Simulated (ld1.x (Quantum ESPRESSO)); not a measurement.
Building the TM potential for berkelium (Bk) (PBEsol, fully relativistic).

| Quantity | Value |
| --- | --- |
| Element | berkelium (Bk) |
| Generator | ld1.x (Quantum ESPRESSO) 7.5 |
| Type | norm-conserving Troullier–Martins (Kleinman–Bylander form) |
| Functional | PBEsol |
| Relativity | fully relativistic |
| Frozen core | [Rn] |
| Valence charge | 11 |
| Reference configuration | 5f9 6d0 7s1 7p0 (charge +1) |
| Partial waves | 7s (bound): rc 2.95 bohr; 6d (bound, empty): rc 2.65 bohr; 5f (bound): rc 1.30 bohr; 7p (bound, empty): rc 4.20 bohr |
| Local potential | the p channel |
| Core correction | Bessel-smoothed model core inside 1.25 bohr |

Open shells are filled in proportion to 2j + 1 (rel_dist='average').

Results:

```
Cutoffs needed           : 160 Ry and 180 Ry (the cutoffs (Ry, on a coarse ladder) from which the occupation-weighted sum of valence levels, in a spherical-Bessel basis at the reference potential, stays within 10 and 1 mRy of its value at 400 Ry)
Ghost test               : no extra level below or beside the all-electron valence levels (s, d3/2, d5/2, f5/2, f7/2, p1/2, p3/2 tested) (spherical-Bessel basis up to 400 Ry, 20 bohr box)
Largest excitation error : -5860 meV (all-electron minus pseudo) for 5f7 6d0 7s0 7p0, out of 7 test configurations
```

Generation and tests took about 2.8 s on one core of a shared server CPU.
